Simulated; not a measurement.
He+, 1 electrons, occupied as 1s1 (the NIST ground configuration).

Method: non-relativistic Kohn-Sham, PBEsol, spin-polarised, spherical densities, point nucleus; open shells are filled with parallel spins first; computed with a radial shooting solver on a logarithmic mesh with Libxc functionals.

Energy parts (eV):
| part | energy |
|---|---|
| total | -53.595 |
| kinetic | 53.381 |
| electron-nucleus | -107.785 |
| Hartree | 16.747 |
| exchange-correlation | -15.938 |

Orbitals (lengths in bohr, moments of r in powers of bohr; <r^-3> diverges for s and p1/2):
[
 {"orbital": "1s up", "occ.": "1", "eigenvalue (eV)": "-41.5141", "<r^4>": "1.600", "<1/r>": "1.981", "<r>": "0.7645", "<r^-3>": "-"}
]

The highest occupied level is 1s up at -41.514 eV. Virial ratio -V/T = 2.00400.

Time and hardware: the calculation behind this took 0.03 s on one thread (processor not recorded).
